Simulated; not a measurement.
Gas-phase electronic energies from the program, PBE0-D4/def2-TZVP geometries. CBS: MP2 limit from def2 TZ/QZ plus the TZ coupled-cluster correction, frozen cores. This one scheme is used for every species. DFT in def2-TZVPP. Triplets are unrestricted, without spin–orbit coupling. Scalar relativity is left out up to krypton.

Reaction (formal loss of a carbene): `C[CH](Cl)[ZnH]` → `[CH2]` (triplet) + `Cl[CH2][ZnH]`

```
          level  ΔE (kJ/mol)
            PBE        437.1
CCSD/def2-TZVPP        413.2
```

Problem. What does CCSD(T)/CBS give? (Best estimate.)

Solution. The program gave: +437.2 kJ/mol. The listed levels differ from it by -0.1, -24.0 kJ/mol.

Largest T1 diagnostic among the species: 0.014.

From PBE to PBE0 (25 % exact exchange), in def2-TZVPP and without D4, ΔE moves by −9.2 kJ/mol. In def2-TZVPP, CCSD(T) changes the Hartree–Fock value by +140.9 kJ/mol (the triples alone add +12.5 kJ/mol) and MP2 changes it by +154.9 kJ/mol.

CCSD(T)/CBS has its own doubt, a few kJ/mol, so smaller differences from it don't rank the levels.

Wall times of runs on species here (3 to 6 atoms): CCSD(T)/def2-TZVPP single point, 1 s; PBE0-D4/def2-TZVP vibrational analysis (2 runs), 1.9 to 59 s each. They ran on 2 threads of AMD EPYC 7R13 or Arm Neoverse V2. The hosts were shared with other jobs. The program was a development build.
